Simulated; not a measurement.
The numbers below are computed, except where a source is named.
Species: No9+. Configuration: [Rn] 5f7. Level of theory: Dirac Kohn-Sham, PBE, spin-unpolarised, spherical densities, finite nucleus; open shells fill j = l - 1/2 first; Fermi nuclear charge, rms radius 5.9 fm (estimated from 0.836 A^(1/3) + 0.57 fm) (a radial shooting solver on a logarithmic mesh with Libxc functionals).

Unscreened Slater integrals over Kohn-Sham orbitals (hartree). Large and small components are both included.

F0(6p3/2,6p3/2): 0.66972
F2(6p3/2,6p3/2): 0.37061
F0(6p3/2,5f7/2): 0.77249
F2(6p3/2,5f7/2): 0.32660
G2(6p3/2,5f7/2): 0.16123
G4(6p3/2,5f7/2): 0.13000
F0(6p3/2,5f5/2): 0.77560
F2(6p3/2,5f5/2): 0.32311
G2(6p3/2,5f5/2): 0.15406
G4(6p3/2,5f5/2): 0.12518
F0(6p3/2,6p1/2): 0.70915
G2(6p3/2,6p1/2): 0.35708
F0(5f7/2,5f7/2): 1.0305
F2(5f7/2,5f7/2): 0.52925
F4(5f7/2,5f7/2): 0.35323
F6(5f7/2,5f7/2): 0.26245
F0(5f7/2,5f5/2): 1.0395
F2(5f7/2,5f5/2): 0.53351
F4(5f7/2,5f5/2): 0.35603
G2(5f7/2,5f5/2): 0.53240
G4(5f7/2,5f5/2): 0.35541
G6(5f7/2,5f5/2): 0.26409
F0(5f7/2,6p1/2): 0.85058
G4(5f7/2,6p1/2): 0.19022
F0(5f5/2,5f5/2): 1.0488
F2(5f5/2,5f5/2): 0.53821
F4(5f5/2,5f5/2): 0.35924
F0(5f5/2,6p1/2): 0.85484
G2(5f5/2,6p1/2): 0.24049
F0(6p1/2,6p1/2): 0.76173

The run behind this took 0.2 s of wall time on one thread (processor not recorded).
